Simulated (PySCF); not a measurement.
H4F4Ga2N2, singlet, geometry from GFN2-xTB (such geometries of metal compounds can be far from the true shape).

PySCF was given this input:
```python
from pyscf import gto, scf, dft

mol = gto.Mole()
mol.atom = '''
    Ga    1.378272   -0.044728   -0.009360
    Ga   -1.378272    0.044728    0.009360
    N     0.046470    1.436085   -0.019792
    H     0.060170    2.031895   -0.849678
    H     0.072050    2.054156    0.793364
    F     2.253309   -0.052446    1.485187
    F     2.231611   -0.093101   -1.515644
    N    -0.046470   -1.436085    0.019792
    H    -0.072050   -2.054156   -0.793364
    H    -0.060170   -2.031895    0.849678
    F    -2.231611    0.093101    1.515644
    F    -2.253309    0.052446   -1.485187
'''
mol.basis = 'sto-3g'
mol.charge = 0
mol.spin = 0
mol.verbose = 4
mol.build()

mf = dft.RKS(mol)
mf.xc = 'm06'
mf.kernel()
```

Problem. What nuclear repulsion energy does PySCF with M06/STO-3G give?

Solution. 1158.8973 Eh

Problem. What Mulliken (on the basis functions themselves) charges in atom order does M06/STO-3G give?

Solution. Ga1 0.61, Ga2 0.61, N3 -0.55, H4 0.22, H5 0.22, F6 -0.25, F7 -0.25, N8 -0.55, H9 0.22, H10 0.22, F11 -0.25, F12 -0.25

Problem. What HOMO-LUMO gap does M06/STO-3G give?

Solution. 4.31 eV

Problem. Roughly what does it cost on one core?

Solution. around 27 core-seconds (rough).
